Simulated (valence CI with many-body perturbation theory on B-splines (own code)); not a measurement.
Results of a calculation; reference values are marked as such.
**Ac⁴⁸⁺ in three bases**

Level of theory: configuration interaction combined with many-body perturbation theory (CI+MBPT): five valence electrons over a frozen Dirac-Fock core [Kr], radial functions for each j: 7 s, 7 p, 8 d, 6 f, 4 g, 1 h, with the one-electron correlation potential Σ1, the two-electron term Σ2, the three-electron term Σ3, Breit, model QED; selected CI, second order for the rest, scaled by the run's own slope (own B-spline code, finite nucleus).

The last digits are not significant, and no measured levels were compared; by estimate large intervals hold to a few tenths of a per cent, small ones and those within an open d or f shell to about a per cent. Among the levels kept, up to 390 cm⁻¹ of a level comes from second order outside the variational space, and about a tenth of that is noise between levels of different J, which matters for small intervals. Only levels of the ground parity were solved; by the run's estimate the other parity begins above the list, which can be wrong where configurations are misplaced.

The reference run has the lowest level (4d3/2^4 4d5/2) J=5/2 and an ionisation energy of 2641.40 eV. Its largest variational space holds 19998 state functions.

Levels are named by their leading jj configuration (3d3/2^4 stands for four electrons in 3d with j = 3/2), which in mixed levels can hold well under half, so a name can repeat and another be missing. Letters in brackets count levels of one name in rising energy.

Changed runs:
A. basis 6 s, 6 p, 5 d, 5 f, 1 g
B. basis 5 s, 5 p, 4 d, 4 f

Excitation energies of the reference run in cm⁻¹, and shifts in cm⁻¹:

| Level | Reference | A | B |
| --- | --- | --- | --- |
| (4d3/2^3 4d5/2^2) J=5/2 [a] | 332612 | -274 | -694 |
| (4d3/2^3 4d5/2^2) J=7/2 [a] | 379648 | -117 | +149 |
| (4d3/2^3 4d5/2^2) J=3/2 [a] | 386329 | -65 | +154 |
| (4d3/2^3 4d5/2^2) J=11/2 | 389587 | +10 | +181 |
| (4d3/2^3 4d5/2^2) J=9/2 | 409048 | -62 | +559 |
| (4d3/2^3 4d5/2^2) J=5/2 [b] | 423704 | -20 | +920 |
| (4d3/2^3 4d5/2^2) J=1/2 | 439463 | +13 | +1034 |
| (4d3/2^3 4d5/2^2) J=7/2 [b] | 440282 | +25 | +1033 |
| (4d3/2^3 4d5/2^2) J=3/2 [b] | 512650 | +195 | +1624 |
| (4d3/2^2 4d5/2^3) J=5/2 [a] | 707205 | -313 | -697 |
| (4d3/2^2 4d5/2^3) J=7/2 [a] | 744103 | -245 | -37 |
| (4d3/2^2 4d5/2^3) J=11/2 | 750073 | -138 | -72 |
| Ionisation energy (eV) | 2641.40 | -0.08 | -0.21 |

Timing: 3 timed runs behind this took 41 to 97 s of wall time each, on one thread of Arm Neoverse V2. The hosts were shared with other jobs.
